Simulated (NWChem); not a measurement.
Species: CH₈InP; SMILES of its parts P.[InH2][CH3]

```xyz
11

In    -0.3432     0.6064     0.0000
H     -1.2383     0.5799     1.5130
H     -1.2352     0.5781    -1.5151
C      1.7726     1.1930     0.0001
H      1.8389     2.2999     0.0009
H      2.2909     0.8185    -0.9041
H      2.2921     0.8173     0.9031
P      0.1052    -2.2116     0.0001
H      0.8171    -2.8367     1.0743
H      0.8399    -2.8313    -1.0620
H     -1.0004    -3.1214    -0.0141
```
Atoms are numbered in this order, from 1.

Results from NWChem. All runs use the structure optimised with PBE-D3(BJ)/def2-SVP. No frequency run checked for a minimum. def2 effective core potentials on In; no spin-orbit coupling.

**Question.** Predict the results for Hartree-Fock/def2-SVP (core potentials). Quantities: highest occupied level (eV); orbital gap (eV); dipole (D).

**Answer.** 
- highest occupied level (eV): -9.71
- orbital gap (eV): 12.17
- dipole (D): 3.57
